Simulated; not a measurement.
Basis sets compared for CoCp(PH3)2 (C5H11CoP2). The state is a singlet with charge 0. Geometry PBE0-D4/def2-SVP. The program on 4 threads of Arm Neoverse V1 on a shared host; times are rough, and most runs start from earlier orbitals.

```csv
atom,x (Å),y (Å),z (Å)
Co1,-0.070,-0.081,-0.085
C2,0.897,-0.057,1.710
C3,-0.246,0.785,1.815
C4,-0.121,1.764,0.796
C5,1.144,1.585,0.127
C6,1.778,0.466,0.698
H7,1.109,-0.919,2.343
H8,-1.067,0.681,2.522
H9,-0.835,2.561,0.589
H10,1.534,2.211,-0.675
H11,2.750,0.059,0.423
P12,-1.314,0.329,-1.716
H13,-1.037,1.438,-2.575
H14,-2.704,0.648,-1.565
H15,-1.518,-0.627,-2.756
P16,-0.081,-2.155,-0.348
H17,-0.494,-2.751,-1.578
H18,-0.854,-3.032,0.483
H19,1.129,-2.905,-0.209
```

Binding counts from free atoms (Co quartet, C triplet, H doublet, P quartet) in the same basis, without a counterpoise term.

| level | functions | energy (Eh) | HOMO (eV) | LUMO (eV) | binding per atom (eV) | wall time |
| --- | --- | --- | --- | --- | --- | --- |
| PBE-D4/def2-SVP | 192 | -2261.3315 | -3.35 | -1.66 | 4.08 | 4.2 s |
| PBE-D4/def2-TZVP | 340 | -2261.9846 | -3.65 | -1.90 | 4.04 | 8 s |
| r2SCAN-D4/def2-TZVP | 340 | -2262.5863 | -3.73 | -1.66 | 3.93 | 16 s |
| PBE0-D4/def2-SVP | 192 | -2261.3750 | -4.46 | -0.09 | 3.92 | 7.5 s |
| PBE0-D4/def2-TZVP | 340 | -2262.0167 | -4.71 | -0.42 | 3.89 | 18 s |

Problem. Estimate the rows for PBE-D4/def2-TZVPD, r2SCAN-D4/def2-TZVPD, PBE0-D4/def2-TZVPD.

Solution. 
```csv
level,functions,energy (Eh),HOMO (eV),LUMO (eV),binding per atom (eV),wall time
PBE-D4/def2-TZVPD,418,-2261.9873,-3.70,-1.97,4.04,15 s
r2SCAN-D4/def2-TZVPD,418,-2262.5883,-3.76,-1.70,3.93,28 s
PBE0-D4/def2-TZVPD,418,-2262.0188,-4.74,-0.53,3.89,27 s
```
